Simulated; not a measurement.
Relaxation of a periodic cell of 21 atoms, B₉H₂N₉O (surface hBN monolayer, adsorbate H2O), to a largest force component of 0.03 eV/Å in at most 60 steps.

These are results of an electronic-structure code, DFT LDA, scalar-relativistic, plane waves, PAW, not measurements. Settings: cutoff 420 eV, k mesh 2x2x1, gaussian smearing 0.05 eV, no spin polarisation.

```xyz
21
Lattice="7.5300 0.0000 0.0000 -3.7650 6.5212 0.0000 0.0000 0.0000 11.0000" Properties=species:S:1:pos:R:3:forces:R:3
B 0.000 0.000 1.000 0.34 -0.11 0.08
N 1.255 0.725 1.000 -0.02 0.17 0.20
B -1.255 2.174 1.000 0.27 0.53 -0.38
N 0.000 2.898 1.000 -0.18 0.13 0.06
B -2.510 4.347 1.000 0.04 -0.10 0.00
N -1.255 5.072 1.000 0.37 -0.04 0.05
B 2.510 0.000 1.000 -1.60 0.34 -1.95
N 3.765 0.725 1.000 -7.02 5.11 -15.74
B 1.255 2.174 1.000 0.16 0.12 -0.02
N 2.510 2.898 1.000 -0.61 0.22 0.26
B 0.000 4.347 1.000 -0.35 -0.45 -0.27
N 1.255 5.072 1.000 0.07 -0.60 -0.40
B 5.020 0.000 1.000 1.94 -0.53 -3.60
N 6.275 0.725 1.000 0.13 0.20 -0.12
B 3.765 2.174 1.000 -1.11 0.11 -1.57
N 5.020 2.898 1.000 0.72 0.00 0.13
B 2.510 4.347 1.000 0.21 -0.52 -0.01
N 3.765 5.072 1.000 -0.04 0.14 -0.01
O 4.205 0.330 2.280 3.40 -2.51 17.45
H 4.827 -0.373 2.480 2.40 -3.97 3.78
H 4.678 1.140 2.480 0.87 1.76 2.06
```

**Question.** Where does it end, and by what steps?

**Answer.** The run converged. The force dipped under the threshold on the way, but the program's further checks kept it going. Limits of this set-up: slab without dipole correction, no dispersion correction for a molecule that may bind weakly. After 50 steps the energy has fallen by 10.167 eV; H20 moved furthest, 2.10 Å. The start is strongly strained (largest force component 17 eV/Å), so its close contacts needn't be bonds. Parted: N8–O19, B13–O19.

```
step  energy less start (eV)  largest force component (eV/Å)  accepted
   0                  0.0000                          17.450       yes
   2                 -8.2030                           3.658       yes
   4                 -9.5348                           0.635       yes
   6                 -9.9710                           0.453       yes
   8                -10.1041                           0.283       yes
  10                -10.1197                           0.231       yes
  12                -10.1198                           0.273       yes
  14                -10.1234                           0.480       yes
  16                -10.1307                           0.092       yes
  18                -10.1318                           0.149       yes
  20                -10.0597                           1.922        no
  22                -10.1467                           0.176       yes
  24                -10.1509                           0.097       yes
  26                -10.1526                           0.414        no
  28                -10.1571                           0.116       yes
  30                -10.1588                           0.013       yes
  32                -10.1604                           0.326       yes
  34                -10.1630                           0.018       yes
  36                -10.1637                           0.053       yes
  38                -10.1644                           0.005       yes
  40                -10.1646                           0.270        no
  42                -10.1659                           0.043       yes
  44                -10.1659                           0.045       yes
  46                -10.1660                           0.057       yes
  48                -10.1666                           0.108       yes
  50                -10.1670                           0.003       yes
```

```xyz
21
Lattice="7.5300 0.0000 0.0000 -3.7650 6.5212 0.0000 0.0000 0.0000 11.0000" Properties=species:S:1:pos:R:3
B -0.188 -0.003 0.802
N 1.062 0.724 0.796
B -1.448 2.179 0.804
N -0.193 2.898 0.796
B -2.702 4.346 0.797
N -1.448 5.071 0.794
B 2.318 -0.001 0.793
N 3.571 0.724 0.786
B 1.063 2.173 0.797
N 2.317 2.897 0.797
B -0.193 4.347 0.795
N 1.062 5.071 0.791
B 4.820 -0.004 0.804
N 6.082 0.724 0.831
B 3.572 2.172 0.797
N 4.827 2.898 0.796
B 2.316 4.346 0.797
N 3.572 5.071 0.800
O 5.408 0.573 3.731
H 5.899 -0.075 4.261
H 5.879 0.616 2.874
```

Whether the end is a true minimum wasn't checked by a vibrational analysis.

Time of the run: 4.4 min on 1 thread of Arm Neoverse V2 (shared host), peak memory 0.6 GiB.
